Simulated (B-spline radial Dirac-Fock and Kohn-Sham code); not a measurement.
## Core and valence levels of Cm³⁺

System: the Cm³⁺ ion, configuration 1s2 2s2 2p6 3s2 3p6 3d10 4s2 4p6 4d10 4f14 5s2 5p6 5d10 5f7 6s2 6p6, inside a Watson sphere of charge -3 and radius 2.2 Å (a model of the Madelung potential; inside it an electron's potential energy is raised by 19.6 eV); nuclear rms radius 5.8153 fm (A = 247).

Level of theory: multi-electron Dirac-Fock with separately optimised hole states, Breit and Lamb-shift corrections added in first order; an atomic code on a B-spline grid. Correlation and solid-state effects are left out. Energies are counted from the vacuum level.

All terms are in eV, carry their sign (relaxation lowers the binding energy) and add up to the binding energy; ⟨r⟩ is the mean radius of the orbital in the initial state.

| subshell | −ε (Koopmans) | relaxation | Breit | self-energy | vacuum polarisation | binding energy | ⟨r⟩ (bohr) |
| --- | --- | --- | --- | --- | --- | --- | --- |
| K | 129209.4 | -109.09 | -557.44 | -406.77 | 108.31 | 128244.5 | 0.013 |
| L1 | 24733.8 | -65.54 | -70.73 | -68.51 | 17.72 | 24546.7 | 0.053 |
| L2 | 23860.9 | -71.68 | -117.15 | -7.49 | 2.43 | 23667.0 | 0.043 |
| L3 | 19116.5 | -64.73 | -60.35 | -6.37 | -0.51 | 18984.6 | 0.053 |
| M1 | 6424.1 | -37.66 | -14.24 | -16.11 | 4.18 | 6360.2 | 0.138 |
| M2 | 6026.5 | -39.38 | -23.97 | -2.19 | 0.64 | 5961.6 | 0.129 |
| M3 | 4910.5 | -35.53 | -11.51 | -1.72 | -0.16 | 4861.6 | 0.148 |
| M4 | 4290.8 | -39.41 | -10.39 | 0.98 | -0.18 | 4241.8 | 0.128 |
| M5 | 4071.6 | -38.18 | -6.87 | 0.43 | -0.17 | 4026.8 | 0.134 |
| N1 | 1731.0 | -18.12 | -3.34 | -4.36 | 1.14 | 1706.3 | 0.298 |
| N2 | 1548.1 | -18.34 | -5.75 | -0.51 | 0.17 | 1523.7 | 0.296 |
| N3 | 1247.3 | -16.30 | -2.35 | -0.39 | -0.05 | 1228.2 | 0.332 |
| N4 | 957.3 | -16.68 | -1.79 | 0.30 | -0.06 | 939.1 | 0.328 |
| N5 | 902.5 | -16.10 | -0.93 | 0.16 | -0.05 | 885.5 | 0.338 |
| N6 | 520.0 | -17.13 | -0.08 | 0.27 | -0.04 | 503.0 | 0.324 |
| N7 | 505.4 | -16.81 | 0.30 | 0.21 | -0.04 | 489.1 | 0.330 |
| O1 | 413.3 | -7.59 | -0.76 | -1.11 | 0.29 | 404.1 | 0.618 |
| O2 | 337.7 | -7.27 | -1.28 | -0.10 | 0.04 | 329.1 | 0.640 |
| O3 | 263.3 | -6.14 | -0.43 | -0.07 | -0.02 | 256.7 | 0.716 |
| O4 | 149.4 | -5.29 | -0.22 | 0.08 | -0.02 | 144.0 | 0.793 |
| O5 | 138.0 | -4.96 | -0.05 | 0.05 | -0.01 | 133.0 | 0.820 |
| O6,7 | 17.82 | -2.54 | 0.11 | 0.04 | -0.01 | 15.42 | 1.199 |
| P1 | 71.06 | -1.43 | -0.15 | -0.23 | 0.06 | 69.31 | 1.365 |
| P2 | 46.16 | -1.21 | -0.22 | -0.02 | 0.01 | 44.72 | 1.496 |
| P3 | 32.79 | -0.79 | -0.06 | 0.00 | 0.00 | 31.93 | 1.718 |

For the deepest level, K (1s), the Breit terms make up -0.435 % of the binding energy, QED -0.233 % and orbital relaxation -0.085 %.

Spin-orbit splittings: 2p 4682.4 eV, 3p 1100.0 eV, 3d 215.0 eV, 4p 295.5 eV, 4d 53.53 eV, 4f 13.97 eV, 5p 72.37 eV, 5d 10.93 eV.

Values without a named source are computed, but for edge energies of neutral atoms, which are taken from tables.
